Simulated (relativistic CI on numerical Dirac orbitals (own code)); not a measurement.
Judd-Ofelt analysis for Cm5+

Computed by Dirac-Coulomb-Breit CI, separate exchange-only KLI orbitals for each configuration, model QED, unscaled Slater integrals (own radial code, finite nucleus).

Configuration 5f5 alone, in intermediate coupling. Take Ω₂ = 1.9, Ω₄ = 5.47, Ω₆ = 1.15 (10⁻²⁰ cm²) and refractive index n = 1.72 as given. A_ED = 64π⁴e²ν³ n(n² + 2)²/[27h(2J + 1)] Σ Ω_λ |U^λ|², in Gaussian units with ν in cm⁻¹, and A_MD is n³ times the free-ion magnetic-dipole rate; a dash marks a rate that is forbidden or under 2 % of the level's free-ion decay.

Emitting level 6H°_9/2 at 8711 cm⁻¹ (radiative decay alone: multiphonon quenching in a host is left out, and the level can lie too high or too low):

| To | ν (cm⁻¹) | U² squared | U⁴ squared | U⁶ squared | Free-ion A(M1) (s⁻¹) |
| --- | --- | --- | --- | --- | --- |
| 6H°_5/2 | 8711 | 0.0477 | 0.1361 | 0.3002 | - |
| 6H°_7/2 | 4195 | 0.2359 | 0.1418 | 0.0008 | 6.97 |

Problem. Give the rates, branching ratios and the radiative lifetime.

Solution. The rates are:

```
     To  λ (nm)  A_ED (s⁻¹)  A_MD (s⁻¹)  β (%)
6H°_5/2    1148         265           0   80.0
6H°_7/2    2384        30.7        35.5   20.0
```

τ_rad = 3.02e-03 s. Computed level positions enter as ν³, so measured ones would change the rates. For the strongest line (1148 nm) and an assumed effective width Δλ = 40 nm (300 cm⁻¹), the Füchtbauer-Ladenburg formula σ = λ⁴A/(8πcn²Δλ) gives a peak emission cross-section of 0.52 × 10⁻²⁰ cm².

Run time: the run behind this took 0.34 s (wall time) on one thread (processor not recorded).
